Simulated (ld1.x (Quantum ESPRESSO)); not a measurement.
**Pseudopotential generation for beryllium: ultrasoft, PBEsol, scalar-relativistic.**

ld1.x (Quantum ESPRESSO) 7.5 input, shortened:

```
&input
   title='Be', zed=4., rel=1, dft='PBESOL', iswitch=3,
   config='[He] 2s1.75 2p0 3d-2'
 /
 &inputp
   pseudotype=3, tm=.true., lloc=2,
   nlcc=.true.,
   which_augfun='PSQ', rmatch_augfun=1.50
 /
5
2S  1  0   1.75   0.00  1.40  1.90  0.0
2S  1  0   0.00   0.05  1.40  1.90  0.0
2P  2  1   0.00   0.00  4.00  4.80  0.0
2P  2  1   0.00   0.15  4.00  4.80  0.0
3D  3  2  -2.00  -0.20  3.60  3.60  0.0
 &test
   configts(1)='2s1.75 2p0'
 /
```

All-electron outer shells of the reference configuration (PBEsol, scalar-relativistic, ld1.x):

```csv
shell,level (eV),outermost node (bohr),outermost maximum (bohr)
1s,-108.02,–,0.27
2s,-7.43,0.59,2.02
2p,-3.71,–,2.20
```

(1) Is the overlap operator S = 1 + Σ q|β⟩⟨β| positive definite (Bessel basis up to 400 Ry)?

Answers

(1) No: its lowest eigenvalue is -0.250, in the p channel, so the generalised eigenproblem breaks down once the basis is large enough.

Its largest configuration-test error is +2.8 meV (2s1 2p0). Test run stopped at test 4 of 6 (negative rho).

The ghost test of this file was not conclusive. Its overlap operator is not positive definite in a basis up to 400 Ry (lowest eigenvalue p -0.25), so the file is unfit for use: the generalised eigenproblem breaks down once the basis is large enough, and its test numbers describe a broken file.

The run behind this took 0.87 s of wall time on one thread (processor not recorded).
